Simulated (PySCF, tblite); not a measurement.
Isomers of C4H11NOSi3. Level: GFN2-xTB in tblite, geometry and Hessian alike; calculated harmonic values, unscaled, isolated species. The method is semi-empirical: single wavenumbers can be off by several per cent or more. Modes of hydrogen on silicon can be 10 to 20 % off. One conformer each.

Electronic energies: PBE0/pcSseg-1 single points on the GFN2-xTB geometries (PySCF, gas phase).

| SMILES | electronic energy, lowest = 0 (kJ/mol) |
| --- | --- |
| C=C1C=CO[Si@@H]1N([SiH3])[SiH3] | 0.0 |
| CO[C@@H]1[SiH2][SiH2][C@@H](C#N)[SiH2]1 | 216.9 |
| NC(=O)C1=C[SiH2]C1([SiH3])[SiH3] | 197.7 |
| COC[Si]1(C#N)[SiH2]C[SiH2]1 | 205.8 |
| N#C[C@@H]1C[C@H](O[SiH3])[SiH2][SiH2]1 | 159.9 |
| CO[C@@H]1C[Si@H](C#N)[SiH2][SiH2]1 | 185.2 |
| CO[Si@@H]1C[C@@H](C#N)[SiH2][SiH2]1 | 95.0 |
| C/N=C\[C@@H]1[SiH2][SiH2][SiH2]C1=O | 247.5 |
| C[C@@](C#N)(C=O)[SiH]([SiH3])[SiH3] | 253.4 |

Task: How do GFN2-xTB zero-point energies change the relative energies?

Result: 
```
                                 SMILES  ZPE (kJ/mol)  of it from modes above 1550 cm⁻¹  electronic (kJ/mol)  with ZPE, lowest = 0 (kJ/mol)  lowest mode (cm⁻¹)  rings
        C=C1C=CO[Si@@H]1N([SiH3])[SiH3]         343.2                             188.1                  0.0                            0.0                  16      1
    CO[Si@@H]1C[C@@H](C#N)[SiH2][SiH2]1         356.7                             185.8                 95.0                          108.4                  41      1
 N#C[C@@H]1C[C@H](O[SiH3])[SiH2][SiH2]1         345.8                             178.2                159.9                          162.5                  25      1
     CO[C@@H]1C[Si@H](C#N)[SiH2][SiH2]1         354.7                             185.0                185.2                          196.7                  44      1
       NC(=O)C1=C[SiH2]C1([SiH3])[SiH3]         333.9                             187.5                197.7                          188.4                  62      1
            COC[Si]1(C#N)[SiH2]C[SiH2]1         356.3                             189.6                205.8                          218.9                  28      1
CO[C@@H]1[SiH2][SiH2][C@@H](C#N)[SiH2]1         347.4                             181.9                216.9                          221.0                  38      1
    C/N=C\[C@@H]1[SiH2][SiH2][SiH2]C1=O         348.2                             188.5                247.5                          252.5                  52      1
    C[C@@](C#N)(C=O)[SiH]([SiH3])[SiH3]         336.0                             187.8                253.4                          246.2                  45      0
```

The zero-point energies span 22.8 kJ/mol, from `NC(=O)C1=C[SiH2]C1([SiH3])[SiH3]` to `CO[Si@@H]1C[C@@H](C#N)[SiH2][SiH2]1`. The lowest isomer stays, but the order above it changes.

Task: And how do the electronic energies of GFN2-xTB itself compare?

Result: `C=C1C=CO[Si@@H]1N([SiH3])[SiH3]` 0.0; `CO[Si@@H]1C[C@@H](C#N)[SiH2][SiH2]1` 250.9; `N#C[C@@H]1C[C@H](O[SiH3])[SiH2][SiH2]1` 182.1; `CO[C@@H]1C[Si@H](C#N)[SiH2][SiH2]1` 428.2; `NC(=O)C1=C[SiH2]C1([SiH3])[SiH3]` 337.6; `COC[Si]1(C#N)[SiH2]C[SiH2]1` 509.0; `CO[C@@H]1[SiH2][SiH2][C@@H](C#N)[SiH2]1` 385.3; `C/N=C\[C@@H]1[SiH2][SiH2][SiH2]C1=O` 382.2; `C[C@@](C#N)(C=O)[SiH]([SiH3])[SiH3]` 391.9 kJ/mol, lowest = 0. Against the energies above, taken from the same isomer `C=C1C=CO[Si@@H]1N([SiH3])[SiH3]`, the largest difference is 303.2 kJ/mol.

Task: What do entropy and thermal enthalpy add at 298.15 K and 1 bar (rigid rotor, harmonic oscillator, one conformer each)?

Result: 
```json
{"SMILES": "CO[Si@@H]1C[C@@H](C#N)[SiH2][SiH2]1", "point group": "C1", "symmetry number": "1", "S (J/(mol K))": "477.7", "H − H(0) (kJ/mol)": "37.54", "ZPE + H − H(0) − TS (kJ/mol)": "251.8"}
{"SMILES": "N#C[C@@H]1C[C@H](O[SiH3])[SiH2][SiH2]1", "point group": "C1", "symmetry number": "1", "S (J/(mol K))": "474.8", "H − H(0) (kJ/mol)": "36.34", "ZPE + H − H(0) − TS (kJ/mol)": "240.6"}
{"SMILES": "CO[C@@H]1C[Si@H](C#N)[SiH2][SiH2]1", "point group": "C1", "symmetry number": "1", "S (J/(mol K))": "472.3", "H − H(0) (kJ/mol)": "37.39", "ZPE + H − H(0) − TS (kJ/mol)": "251.3"}
{"SMILES": "NC(=O)C1=C[SiH2]C1([SiH3])[SiH3]", "point group": "C1", "symmetry number": "1", "S (J/(mol K))": "468.6", "H − H(0) (kJ/mol)": "37.77", "ZPE + H − H(0) − TS (kJ/mol)": "232.0"}
{"SMILES": "COC[Si]1(C#N)[SiH2]C[SiH2]1", "point group": "Cs", "symmetry number": "1", "S (J/(mol K))": "511.7", "H − H(0) (kJ/mol)": "40.18", "ZPE + H − H(0) − TS (kJ/mol)": "243.9"}
{"SMILES": "CO[C@@H]1[SiH2][SiH2][C@@H](C#N)[SiH2]1", "point group": "C1", "symmetry number": "1", "S (J/(mol K))": "473.9", "H − H(0) (kJ/mol)": "37.12", "ZPE + H − H(0) − TS (kJ/mol)": "243.2"}
{"SMILES": "C/N=C\\[C@@H]1[SiH2][SiH2][SiH2]C1=O", "point group": "C1", "symmetry number": "1", "S (J/(mol K))": "472.4", "H − H(0) (kJ/mol)": "37.15", "ZPE + H − H(0) − TS (kJ/mol)": "244.5"}
{"SMILES": "C[C@@](C#N)(C=O)[SiH]([SiH3])[SiH3]", "point group": "C1", "symmetry number": "1", "S (J/(mol K))": "501.1", "H − H(0) (kJ/mol)": "41.23", "ZPE + H − H(0) − TS (kJ/mol)": "227.9"}
```

Not tabulated: `C=C1C=CO[Si@@H]1N([SiH3])[SiH3]` (lowest mode only 16 cm⁻¹).

Wall times with 20 atoms in the input: PBE0/pcSseg-1 NMR shielding in PySCF (9 runs), 59 s to 1.7 min each. They ran on one thread of various Arm Neoverse and Intel Xeon processors. The times give a sense of scale. The hosts were shared with other jobs.
